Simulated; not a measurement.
All-electron atom: Fr II in [Rn] (the NIST ground configuration).

Method: scalar-relativistic Kohn-Sham, PBEsol, spin-unpolarised, spherical densities, finite nucleus; Fermi nuclear charge, rms radius 5.6951 fm; computed with a radial shooting solver on a logarithmic mesh with Libxc functionals.

Energy parts (hartree):
| part | energy |
|---|---|
| total | -24242.0878 |
| kinetic | 27882.2629 |
| electron-nucleus | -60860.1080 |
| Hartree | 9157.2545 |
| exchange-correlation | -421.4971 |

Orbitals (lengths in bohr, moments of r in powers of bohr; r(90%) holds 90 % of the orbital's charge):
| orbital | occ. | eigenvalue (hartree) | r(90%) |
|---|---|---|---|
| 1s | 2 | -3721.993 | 0.0273 |
| 2s | 2 | -681.1507 | 0.0970 |
| 2p | 6 | -576.1889 | 0.0935 |
| 3s | 2 | -168.1694 | 0.236 |
| 3p | 6 | -138.5719 | 0.245 |
| 3d | 10 | -110.5801 | 0.230 |
| 4s | 2 | -40.81742 | 0.501 |
| 4p | 6 | -31.12423 | 0.542 |
| 4d | 10 | -20.59928 | 0.581 |
| 4f | 14 | -9.17138 | 0.622 |
| 5s | 2 | -8.33623 | 1.06 |
| 5p | 6 | -5.46911 | 1.21 |
| 5d | 10 | -2.31234 | 1.52 |
| 6s | 2 | -1.24112 | 2.52 |
| 6p | 6 | -0.64132 | 3.26 |
| 7s | 0 | -0.21428 | 6.72 |

The highest occupied level is 6p at -17.451 eV. For comparison, the ionisation energy in NIST's Atomic Spectra Database is 22 eV (semi-empirical). In exact Kohn-Sham theory the highest level is minus the ionisation energy, but local and semilocal functionals leave it too shallow, through self-interaction and a potential that decays too fast; potentials with the right tail come closer. The electron density at the nucleus is 4.453e+06 e/bohr^3 (large components only). Summed over all electrons, <r^2> = 65.24 bohr^2, which gives a Langevin (diamagnetic) susceptibility term of -51.7 x 10^-6 cm^3/mol. The density falls to 0.001 e/bohr^3 at r = 4.19 bohr.

Beside tabulated values, note that scalar-relativistic runs lack spin-orbit coupling.

Cost: the run behind this took 0.22 s of wall time on one thread (processor not recorded).
